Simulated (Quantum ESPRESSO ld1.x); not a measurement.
All-electron atom: Es4+ in [Rn] 5f9. Method: scalar-relativistic Kohn-Sham, exchange-only LDA, spin-polarised, spherical densities, point nucleus; open shells are filled with parallel spins first; computed with ld1.x of Quantum ESPRESSO 7.5.

Unscreened Slater integrals over Kohn-Sham orbitals (eV). They are taken over the spin-up orbitals.

\begin{tabular}{lr}
integral & value \\ \hline
F0(5f,5f) & 23.559 \\
F2(5f,5f) & 11.810 \\
F4(5f,5f) & 7.7503 \\
F6(5f,5f) & 5.7048 \\
F0(5f,6p) & 18.304 \\
F2(5f,6p) & 7.9907 \\
G2(5f,6p) & 4.9178 \\
G4(5f,6p) & 3.7036 \\
F0(5f,6s) & 21.089 \\
G3(5f,6s) & 6.4286 \\
F0(6p,6p) & 16.062 \\
F2(6p,6p) & 8.8273 \\
F0(6p,6s) & 17.517 \\
G1(6p,6s) & 10.786 \\
F0(6s,6s) & 19.698 \\
\end{tabular}

Derived for the open shells (J is the average intra-shell exchange parameter used in DFT+U). 5f: F4/F2 = 0.656, F6/F2 = 0.483, J = (286 F2 + 195 F4 + 250 F6)/6435 = 0.9814 eV.

Cost: the calculation behind this took 1 s (wall time) on one thread (processor not recorded).
